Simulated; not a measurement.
Results of a calculation; reference values are marked as such.
Cd4+, 44 electrons, occupied as [Kr] 4d7 5s1 (not the ground configuration). Level of theory: scalar-relativistic Kohn-Sham, LDA (Slater exchange, Perdew-Wang correlation), spin-polarised, spherical densities, finite nucleus; open shells are filled with parallel spins first (spin-orbit coupling, left out, can overturn this in heavy ions); Fermi nuclear charge, rms radius 4.6087 fm (a radial shooting solver on a logarithmic mesh with Libxc functionals).

Local quantities along the radius. ELF = 1/(1 + alpha^2) is the electron localisation function; alpha = (tau - tau_W)/tau_unif compares the Pauli kinetic energy density with that of the uniform gas (summed over spins); r v_xc is r times the local exchange-correlation potential of spin up (hartree bohr). tau is taken from the large components.

r (bohr)    ELF    alpha    r v_xc
0.001211  0.999  0.02280  -0.05597
0.001602  0.999  0.02298  -0.07229
0.002119  0.999  0.02380  -0.09298
0.002804  0.999  0.02546   -0.1190
0.00371   0.999  0.02831   -0.1511
0.004909  0.999  0.03301   -0.1902
0.006496  0.998  0.04084   -0.2364
0.008664  0.997  0.05496   -0.2908
0.01146   0.994  0.08071   -0.3482
0.01517   0.983   0.1332   -0.4058
0.02007   0.941   0.2513   -0.4576
0.02655   0.780   0.5309   -0.4986
0.03513   0.459    1.085   -0.5321
0.04648   0.314    1.476   -0.5817
0.062     0.481    1.040   -0.6772
0.08203   0.719   0.6255   -0.7918
0.1085    0.735   0.6006   -0.8706
0.1436    0.458    1.088   -0.8916
0.19      0.321    1.455   -0.9427
0.2514    0.624   0.7766    -1.090
0.3327    0.771   0.5450    -1.175
0.4437    0.498    1.004    -1.078
0.5871    0.198    2.011    -1.006
0.7768    0.652   0.7311    -1.159
1.028     0.748   0.5805    -1.221
1.36      0.518   0.9646    -1.099
1.799     0.279    1.608   -0.9081
2.381     0.283    1.590   -0.7112
3.175     0.340    1.392   -0.4725
4.201     0.208    1.951   -0.2391
5.559     0.030    5.668  -0.08123

On this mesh the ELF has minima near r = 0.046, 0.19, 0.59, 2.1 bohr, which separate the shells, and maxima near 0.094 (0.76), 0.33 (0.77), 0.89 (0.76), 3.2 (0.34).

The calculation behind this took 0.22 s (wall time) on one thread (processor not recorded).
